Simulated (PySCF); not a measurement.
**A survey of 19F NMR shifts**

How the numbers were obtained: GFN2-xTB structure, NMR shieldings at PBE0/pcSseg-1/GIAO, in PySCF 2.14.0 with density-fitted response routines (one averaged value for each set of equivalent atoms, a single conformation, gas phase, no relativistic terms).

Shieldings were converted by a linear fit to measured shifts: 19F: δ = 146.13 − 0.903σ +14.6 on sp3 carbon (rms 6.0 ppm, 223 shifts, 7.0 ppm with the 5 outliers that the fit left out vs CFCl3, solution or neat liquid). Occasional misses reach two or three times the rms, and more in compound classes unlike the fitted ones.

(1) Give the 19F shifts of `C/C(=P\CCP)C(F)(F)F`, `FC1CP(C(F)(F)F)C1`, `CC[C@]1(C(F)F)CO[SiH2]O1`.

(2) Order these by 19F shift, lowest first.
A. FC(F)OCO[SiH]1CCC1
B. FC(F)(F)CCC[SiH3]
C. C=C(C)[SiH2][C@H](F)OCC

Results:

(1) 
| compound | environment | δ (ppm) |
| --- | --- | --- |
| C/C(=P\CCP)C(F)(F)F | fluorine of a CF3 group (×3) | -68.4 |
| [F:1][C:2]([F:3])([F:4])[P:5]1[CH2:6][CH:7]([F:8])[CH2:9]1 | F1/3/4: fluorine of a CF3 group (×3) | -60.4 |
| [F:1][C:2]([F:3])([F:4])[P:5]1[CH2:6][CH:7]([F:8])[CH2:9]1 | F8: fluorine on an sp3 carbon | -130.0 |
| [CH3:1][CH2:2][C@:3]1([CH:4]([F:5])[F:6])[CH2:7][O:8][SiH2:9][O:10]1 | F5: fluorine of a CF2 group | -132.9 |
| [CH3:1][CH2:2][C@:3]1([CH:4]([F:5])[F:6])[CH2:7][O:8][SiH2:9][O:10]1 | F6: fluorine of a CF2 group | -136.7 |

(2) C (-149.3 ppm, fluorine on an sp3 carbon), A (-93.0 ppm, fluorine of a CF2 group), B (-71.1 ppm, fluorine of a CF3 group).

Time and hardware: 6 timed runs behind this (PBE0/pcSseg-1 NMR shielding; inputs of 14 to 22 atoms) took 45 s to 2.3 min of wall time each (median 66 s), on one thread of various Arm Neoverse and Intel Xeon processors (where recorded). Some hosts were shared, so the times are rough.
